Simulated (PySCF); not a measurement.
CH6O2Si2, SMILES O1[Si@H](O)[SiH2]C1. Heavy atoms are numbered as in [OH:1][Si@H:2]1[O:3][CH2:4][SiH2:5]1. Hydrogens are named by the atom that carries them.

Coordinates come from a ωB97X-D3(BJ)/def2-SVP optimisation. The structure was generated by enumeration; whether it is a known compound was not checked. Other conformers were not sampled.

These are B3LYP/def2-TZVP (PySCF) values and carry that method's errors.

ESP charges are fitted to the potential on shells at 1.4 to 2.0 van der Waals radii. Atomic charges (e), one atom of each kind:

```
atom        Mulliken  ESP fit  meta-Löwdin  Löwdin    IAO
----------  --------  -------  -----------  ------  -----
O1 (OH)        -0.51    -0.65        -0.74   -0.12  -0.78
Si2 (SiH)       0.53     0.59         0.99    0.02   1.10
O3             -0.37    -0.41        -0.63    0.03  -0.67
C4 (CH2)       -0.11     0.03        -0.21   -0.43  -0.31
Si5 (SiH2)      0.08    -0.03         0.29    0.21   0.38
H on O1         0.32     0.43         0.35    0.18   0.37
H on Si2       -0.06    -0.06        -0.12   -0.04  -0.15
H on C4         0.11     0.07         0.11    0.12   0.14
H on Si5       -0.04    -0.02        -0.08   -0.04  -0.11
```

Computed Mayer and Wiberg (Löwdin basis) orders of the bonds:
```json
[
 {"bond": "O1–Si2", "Mayer": "1.18", "Wiberg": "1.70"},
 {"bond": "Si2–O3", "Mayer": "1.11", "Wiberg": "1.47"},
 {"bond": "O3–C4", "Mayer": "0.94", "Wiberg": "1.43"},
 {"bond": "Si2–Si5", "Mayer": "0.92", "Wiberg": "1.02"},
 {"bond": "C4–Si5", "Mayer": "0.93", "Wiberg": "1.12"}
]
```
